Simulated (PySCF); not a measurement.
## Unknown compound

Molecular formula: C$_{7}$H$_{13}$FSi$_{2}$. Simulated spectra:

¹H NMR (300 MHz, computed): δ 4.63 (m, 1H), 4.59 (m, 1H), 4.55 (m, 1H), 2.43 (m, 1H), 2.39 (m, 1H), 2.26 (m, 1H), 2.21 (m, 1H), 2.18 (m, 1H), 2.15 (m, 1H), 2.00 (s, 3H), 1.94 (m, 1H).

¹³C{¹H} NMR (computed): δ 176.5, 153.2, 27.1, 23.9, 23.0, 21.2, 16.6.

[PySCF: coordinates at the GFN2-xTB level; GIAO PBE0/pcSseg-1 shieldings; equivalent nuclei averaged; one computed conformer; non-relativistic Hamiltonian; no solvent]

Chemical shifts δ = σref − σ; TMS for ¹H (σ = 31.72 ppm) and ¹³C (σ = 186.93 ppm), all at this level.

Task: Which of these isomers gave the spectra?
A. F[SiH2]C#C[C@H]([SiH3])C1CCC1
B. CC1=C(F)[SiH2][Si@@H]1C1CCC1
C. C=C(C)[C@@H]1[SiH2]C=C[SiH2][C@H]1F

Result: B. 

Rings plus π bonds: 3 (2 rings in the answer). 7 carbon signals for 7 carbons: no two carbons are equivalent. Carbon types of the structure: 2 × C, 1 × CH, 3 × CH2, 1 × CH3, leaving 3 H on heteroatoms. δC 176.5, 153.2: fully substituted alkene carbon. δC 27.1, 23.9, 23.0: sp3 CH2 in a ring; a saturated carbon with 2 carbon neighbours and no heteroatom attached. δC 16.6: allylic methyl carbon; saturated and bonded to C and H only. δH 2.43, 2.39, 2.26, 2.18, 2.15, 1.94: hydrogen on an sp3 CH2 in a ring. δH 2.00: hydrogen on an allylic methyl carbon; allylic position.

The others: F[SiH2]C#C[C@H]([SiH3])C1CCC1 has carbons computed at 120.0, 83.8, 36.9, 30.7, 28.7, 26.6, 15.9, with a different DEPT pattern; C=C(C)[C@@H]1[SiH2]C=C[SiH2][C@H]1F has carbons computed at 156.5, 153.1, 151.5, 119.0, 86.4, 43.5, 21.5, with a different DEPT pattern.

Splittings by ¹⁹F in the carbon and heteronuclear signals aren't shown, as no couplings were computed. Shifts are as computed. Against solution values, carbons near 30 ppm lie about +3 ppm off and those near 130 ppm about +5 ppm. Of 1309 compounds with measured shifts, 239 miss one by over three times the rms of a fit or turn the order of signals round; such compounds aren't used in these exercises. No couplings were computed; multiplicities are counted from neighbouring protons, with m where these are inequivalent, close in shift, in a saturated or five-membered ring or joined by F or P, and br s for small geminal =CH2 splittings.

Time and hardware: 3 timed runs behind this (PBE0/pcSseg-1 NMR shielding; inputs of 23 atoms) took 66 s to 2.3 min of wall time each, on one thread of Arm Neoverse N1 or Arm Neoverse V2. The hosts were shared with other jobs.
